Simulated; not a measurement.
Computed with an electronic-structure code on PBE0-D4/def2-TZVP structures; ΔE is electronic, products minus reactants. CBS: MP2 limit from def2 TZ/QZ plus the TZ coupled-cluster correction, frozen cores. This one scheme is used for every species, atoms too. Functionals use def2-TZVPP. HSE06 is defined as in plane-wave codes. No spin–orbit coupling; open shells (•) take unrestricted orbitals. Spin–orbit coupling would lower the free atoms: a little for C; clearly for Ga. Bonds to Ga are less sure, by a few kJ/mol each and by 10 to 20 or more in all where they break to atoms, as the def2 sets lack core-valence functions. Scalar relativity is left out up to krypton. One conformer a species, not always the lowest.

Reaction (atomization): `C=C[CH2][Ga]([CH2]C=C)[CH2]C=C` → 9 C• + Ga• + 15 H•

**Question.** What is ΔE at CCSD(T)/CBS? (Best estimate.)

**Answer.** The program gave: +2434.5 kcal/mol.

**Question.** What do these levels give: PBE0-D4, HSE06-D4, CAM-B3LYP-D4, ωB97M-V, PBE, revPBE, BLYP, r2SCANh, r2SCAN0, CCSD/def2-TZVPP, HF/def2-QZVPP, HF/CBS(def2)? (An estimate is asked.)

**Answer.** Computed: PBE0-D4 2457.9, HSE06-D4 2459.6, CAM-B3LYP-D4 2441.7, ωB97M-V 2437.4, PBE 2476.7, revPBE 2391.6, BLYP 2393.3, r2SCANh 2429.4, r2SCAN0 2412.7, CCSD/def2-TZVPP 2347.3, HF/def2-QZVPP 1819.1, HF/CBS(def2) 1819.4 kcal/mol.

Largest T1 diagnostic among the species: 0.013.

From BLYP to BHLYP (50 % exact exchange), in def2-TZVPP and without D4, ΔE moves by −37.8 kcal/mol: exact exchange takes away binding that semilocal exchange gives to molecules. At CCSD(T), def2-SVP lies −94.4 kcal/mol from the extrapolated value and def2-TZVPP −50.7 kcal/mol: correlation converges slowly with the basis, and small sets miss more of it in the bonded molecule than in its fragments.

For atomizations the MP2-based limit and the directly extrapolated one differ by several kJ/mol either way, and by 10 to 25 for some Ge, Se and Sn compounds, so smaller differences from it don't rank the levels.

Wall times of runs on species here (25 atoms): PBE0-D4/def2-TZVPP single point, 3.1 s; CAM-B3LYP-D4/def2-TZVPP single point, 3.7 s; B97M-V/def2-TZVPP single point, 3.8 s; CCSD(T)/def2-SVP single point, 5.5 s; MP2/def2-QZVPP single point, 15 s; PBE0-D4/def2-TZVP relaxation, 2.3 min. They ran on one NVIDIA H100 GPU, with 4 threads of AMD EPYC 7R13. The hosts and some GPUs were shared, so the times are rough. The program was a development build.
